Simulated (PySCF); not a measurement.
# Working out the ionisation energy of At²⁺

At²⁺ [Xe] 4f14 5d10 6s2 6p3 (4S) → At³⁺ [Xe] 4f14 5d10 6s2 6p2 (3P). Calculation: PySCF 2.14, in aug-cc-pVTZ-PP with one added diffuse shell each of d, f type with ECP60MDF (6s5p5d3f, 67 functions); a scalar-relativistic core potential. Frozen: 5s2 5p6 5d10. Energies in hartree (1 hartree = 27.21139 eV):

```tsv
part	At²⁺ (lower)	At³⁺ (upper)
UHF	-260.418725	-259.381202
CCSD correlation	-0.062250	-0.048756
(T)	-0.001328	-0.000713
```

Task: What does Hartree-Fock give?

Result: (-259.381202) − (-260.418725) = 1.037523 hartree = 28.232 eV.

Task: What do CCSD and CCSD(T) give?

Result: The CCSD correlation energies differ by 0.013494 hartree = 0.367 eV and the triples by 0.000615 hartree = 0.017 eV, so CCSD gives 28.599 eV and CCSD(T) 28.616 eV.

Reference: 26.58 ± 0.05 eV (semi-empirical (NIST evaluation); NIST Atomic Spectra Database, ionization energies), between the lowest levels; spin-orbit coupling is absent from the calculation.

What remains against the reference includes basis incompleteness, the frozen core and higher excitations.
